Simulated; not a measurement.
Relaxation of CH₆B₂S (10 atoms, charge 0, multiplicity 1), to a largest force component of 0.015 eV/Å in at most 40 steps.

All numbers below come from RKS B3LYP/def2-SVP.

```xyz
10
Properties=species:S:1:pos:R:3
B -0.776 1.274 -0.045
C -0.297 0.061 0.757
B 0.932 -0.564 0.005
S 0.971 -2.316 -0.647
H -1.226 1.177 -1.177
H -0.841 2.403 0.445
H 0.031 0.384 1.782
H -1.065 -0.673 0.827
H 1.952 0.092 -0.083
H 0.403 -1.890 -1.862
```

Problem. Where does it end, and by what steps?

Solution. It converged. The force dipped under the threshold on the way, but the program's further checks kept it going. After 21 steps the energy has fallen by 0.985 eV; H10 moved furthest, 0.85 Å.

```tsv
step	energy less start (eV)	largest force component (eV/Å)	accepted
0	0.0000	1.561	yes
1	-0.0926	0.806	yes
2	-0.2316	0.705	yes
3	-0.3681	1.324	yes
4	-0.6594	1.411	yes
5	-0.8808	0.671	yes
6	-0.9499	0.193	yes
7	-0.9655	0.144	yes
8	-0.9732	0.137	yes
9	-0.9794	0.081	yes
10	-0.9808	0.099	yes
11	-0.9803	0.130	no
12	-0.9822	0.055	yes
13	-0.9831	0.012	yes
14	-0.9835	0.027	yes
15	-0.9839	0.032	yes
16	-0.9842	0.050	yes
17	-0.9843	0.077	yes
18	-0.9846	0.036	yes
19	-0.9846	0.039	yes
20	-0.9846	0.017	yes
21	-0.9848	0.007	yes
```

```xyz
10
Properties=species:S:1:pos:R:3
B -0.786 1.302 -0.084
C -0.377 -0.029 0.617
B 1.020 -0.443 0.021
S 1.314 -1.811 -1.095
H -1.663 1.329 -0.915
H -0.202 2.329 0.168
H -0.161 0.203 1.679
H -1.131 -0.826 0.534
H 2.020 0.182 0.274
H 0.049 -2.289 -1.196
```

Whether the end is a true minimum wasn't checked by a vibrational analysis.

Time of the run: 73 s on 1 thread of Arm Neoverse V2 (shared host), peak memory 0.17 GiB.
